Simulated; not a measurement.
All-electron atom: Fr XXXVI in [Kr] 4d10 4f6. Calculated with a radial shooting solver on a logarithmic mesh with Libxc functionals: Dirac Kohn-Sham, BLYP, spin-unpolarised, spherical densities, finite nucleus; open shells fill j = l - 1/2 first; Fermi nuclear charge, rms radius 5.6951 fm.

Radial electron density D(r) = 4 pi r^2 rho(r):

| r (bohr) | D(r) (e/bohr) |
|---|---|
| 0.002097 | 44.50 |
| 0.002709 | 59.43 |
| 0.0035 | 76.95 |
| 0.004521 | 95.76 |
| 0.005839 | 113.4 |
| 0.007604 | 126.6 |
| 0.009822 | 131.1 |
| 0.01269 | 126.7 |
| 0.01639 | 118.2 |
| 0.02117 | 116.0 |
| 0.02735 | 129.1 |
| 0.03561 | 153.5 |
| 0.046 | 165.9 |
| 0.05942 | 152.4 |
| 0.07676 | 133.8 |
| 0.09915 | 142.6 |
| 0.1281 | 156.3 |
| 0.1654 | 125.9 |
| 0.2154 | 83.56 |
| 0.2783 | 86.56 |
| 0.3595 | 85.06 |
| 0.4643 | 45.35 |
| 0.5998 | 11.32 |
| 0.7748 | 1.174 |
| 1.009 | 0.03875 |
| 1.303 | 0.0003809 |

D(r) has 4 maxima, at r = 0.00974, 0.0456, 0.125, 0.316 bohr, and minima at 0.0195, 0.0812, 0.237 bohr, inside which lie 2.04, 11.03, 30.09 electrons.

Run time: the run behind this took 0.16 s (wall time) on one thread (processor not recorded).
